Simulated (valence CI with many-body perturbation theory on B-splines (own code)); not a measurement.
Pa60+: calculated level list

Calculated by relativistic CI+MBPT: three valence electrons over a frozen Dirac-Fock core [Ar] 3d10, radial functions for each j: 11 s, 11 p, 10 d, 8 f, 5 g, 2 h, with the one-electron correlation potential Σ1, the two-electron term Σ2, the three-electron term Σ3, Breit, model QED; selected CI, second order for the rest, scaled by the run's own slope (own B-spline code, finite nucleus).

No measured spectrum was set against this ion. As an estimate, large intervals hold to a few tenths of a per cent, small ones and those within an open d or f shell to about a per cent.

Levels 91 to 135 of 171, with energies above the lowest level, (4s^2 4p1/2) J=1/2. "Leading %" is the weight of the configuration and term that name the level; weights of strongly mixed levels are sums over their largest components and can fall short. In the jj column 3d3/2^4 stands for four electrons in 3d with j = 3/2. Lifetimes count E1, E2, E3, M1 and M2 decay at the calculated energies, and are blank where another channel may lead or the interval is too uncertain; long ones can be off by a factor of two.

```csv
No.,Configuration,Term,J,E (× 10³ cm⁻¹),Leading %,g,Leading jj,Lifetime
91,4s4p4f,²F,5/2,10202,46,1.042,4s 4p3/2 4f7/2 (56 %),482 fs
92,4s4p4f,²G,7/2,10231,32,1.022,4s 4p3/2 4f5/2 (60 %),230 fs
93,4s4p4f,²D,3/2,10250,81,0.868,4s 4p3/2 4f7/2 (82 %),984 fs
94,4s4p4f,²F,7/2,10298,39,1.082,4s 4p3/2 4f7/2 (69 %),278 fs
95,4s4p4f,²G,9/2,10306,79,1.126,4s 4p3/2 4f7/2 (93 %),287 fs
96,4s4p4f,²D,5/2,10337,60,1.201,4s 4p3/2 4f7/2 (83 %),261 fs
97,4s4d²,⁴F,9/2,10454,48,1.227,4s 4d5/2^2 (77 %),448 fs
98,4p4d²,⁴G°,5/2,10463,52,0.745,4p1/2 4d3/2^2 (99 %),672 fs
99,4s4d²,²D,5/2,10492,46,1.281,4s 4d5/2^2 (82 %),450 fs
100,4s4d²,²P,3/2,10556,46,1.072,4s 4d5/2^2 (90 %),509 fs
101,4s4d²,²F,7/2,10573,51,1.078,4s 4d5/2^2 (79 %),402 fs
102,4s4d²,²S,1/2,10596,64,1.857,4s 4d5/2^2 (96 %),546 fs
103,4p4d²,²P°,1/2,10656,46,0.649,4p1/2 4d3/2^2 (99 %),245 fs
104,4p4d²,²D°,3/2,10689,41,0.784,4p1/2 4d3/2^2 (98 %),124 fs
105,4p4d²,⁴G°,7/2,10983,49,1.009,4p1/2 4d3/2 4d5/2 (90 %),1.37 ps
106,4p4d²,²D°,5/2,11004,23,1.041,4p1/2 4d3/2 4d5/2 (92 %),1.06 ps
107,4p4d²,²H°,9/2,11007,45,0.994,4p1/2 4d3/2 4d5/2 (78 %),1.73 ps
108,4p4d²,⁴D°,3/2,11035,39,1.135,4p1/2 4d3/2 4d5/2 (95 %),1.06 ps
109,4p4d²,⁴P°,1/2,11055,50,1.773,4p1/2 4d3/2 4d5/2 (100 %),1.05 ps
110,4p4d²,²F°,7/2,11154,23,1.071,4p1/2 4d3/2 4d5/2 (64 %),228 fs
111,4p4d²,⁴D°,5/2,11167,13,1.095,4p1/2 4d3/2 4d5/2 (73 %),212 fs
112,4p²4f,²G°,7/2,11191,57,0.927,4p1/2 4p3/2 4f5/2 (90 %),364 fs
113,4p²4f,⁴G°,5/2,11209,44,0.889,4p1/2 4p3/2 4f5/2 (93 %),291 fs
114,4p²4f,⁴F°,3/2,11218,31,0.952,4p1/2 4p3/2 4f5/2 (51 %),215 fs
115,4p²4f,⁴F°,3/2,11243,43,0.860,4p1/2 4p3/2 4f5/2 (56 %),224 fs
116,4p²4f,²H°,9/2,11273,32,1.043,4p1/2 4p3/2 4f5/2 (66 %),430 fs
117,4p²4f,²F°,5/2,11278,41,1.022,4p1/2 4p3/2 4f5/2 (70 %),288 fs
118,4p²4d,²D,3/2,11298,33,1.154,4p3/2^2 4d3/2 (99 %),105 fs
119,4p²4f,²D°,3/2,11302,45,1.028,4p1/2 4p3/2 4f5/2 (84 %),345 fs
120,4p²4f,⁴D°,7/2,11315,44,1.205,4p1/2 4p3/2 4f7/2 (61 %),309 fs
121,4p²4f,²P°,1/2,11316,61,0.425,4p1/2 4p3/2 4f5/2 (96 %),393 fs
122,4p²4d,⁴P,1/2,11344,47,1.659,4p3/2^2 4d3/2 (97 %),105 fs
123,4p²4d,⁴D,5/2,11347,27,1.171,4p3/2^2 4d3/2 (94 %),105 fs
124,4p²4f,⁴F°,9/2,11359,48,1.231,4p1/2 4p3/2 4f7/2 (98 %),344 fs
125,4p²4f,²D°,5/2,11378,49,1.225,4p1/2 4p3/2 4f7/2 (93 %),364 fs
126,4p²4d,²F,7/2,11382,44,1.101,4p3/2^2 4d3/2 (96 %),102 fs
127,4p²4f,²H°,11/2,11384,62,1.145,4p1/2 4p3/2 4f7/2 (96 %),503 fs
128,4p²4f,²F°,7/2,11385,60,1.100,4p1/2 4p3/2 4f7/2 (87 %),448 fs
129,4p²4f,²G°,9/2,11389,53,1.101,4p1/2 4p3/2 4f7/2 (70 %),577 fs
130,4p²4f,²G°,7/2,11397,24,1.142,4p1/2 4p3/2 4f5/2 (30 %),279 fs
131,4p²4f,²P°,3/2,11456,46,1.160,4p1/2 4p3/2 4f7/2 (85 %),475 fs
132,4p²4d,²D,3/2,11458,68,0.857,4p3/2^2 4d3/2 (96 %),107 fs
133,4p²4f,²F°,5/2,11464,46,1.004,4p1/2 4p3/2 4f7/2 (88 %),365 fs
134,4p4d²,²H°,9/2,11657,21,1.099,4p1/2 4d5/2^2 (81 %),591 fs
135,4p4d²,⁴D°,7/2,11662,27,1.191,4p1/2 4d5/2^2 (78 %),437 fs
```

Where two levels of one J and parity lie close, their mixing, g and order are uncertain.

Cost: the calculation behind this needed 1.7 min of wall time on one thread of Arm Neoverse V1. The host was shared, so the time is rough.
